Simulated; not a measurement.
CNO, charge -1, singlet, at a GFN2-xTB geometry (a state made from the parent by changing its charge) (a gas-phase anion, which may not be bound at this level); the program with HF/pcseg-2.

The input:
Input:
```yaml
crystal:
  periodic: [false, false, false]
  atoms:
    - {symbol: N, position_ang: [-0.00000000, -0.00000000, -1.24096110]}
    - {symbol: C, position_ang: [-0.00000000, -0.00000000, -0.07274307]}
    - {symbol: O, position_ang: [0.00000000, 0.00000000, 1.14039827]}
basis:
  gaussian:
    orbitals: pcseg-2
hamiltonian:
  xc: hf
total_charge: -1
```

It wrote (shortened):

```
Functional definition: HF
623 factors; their error is unknown
mean field evaluation 1: about -4549.1316 eV, gradient 3.2e1 eV
mean field evaluation 2: about -4550.2885 eV, gradient 2.5e1 eV
mean field evaluation 4: about -4551.4946 eV, gradient 1.7e0 eV
mean field evaluation 8: about -4551.5023 eV, gradient 3.2e-2 eV
mean field -4551.64765491 eV, -167.2699661004 hartree, gradient 1.2e-5 eV, S^2 0.000000; 0 other end points of the search recorded, 0 dependent functions left out
reference -4551.64765491 eV, -167.2699661004 hartree; 11, 11 occupied and 79, 79 virtual orbitals, 623 factors
Total energy: -4551.64765491 eV, -167.2699661004 hartree
```
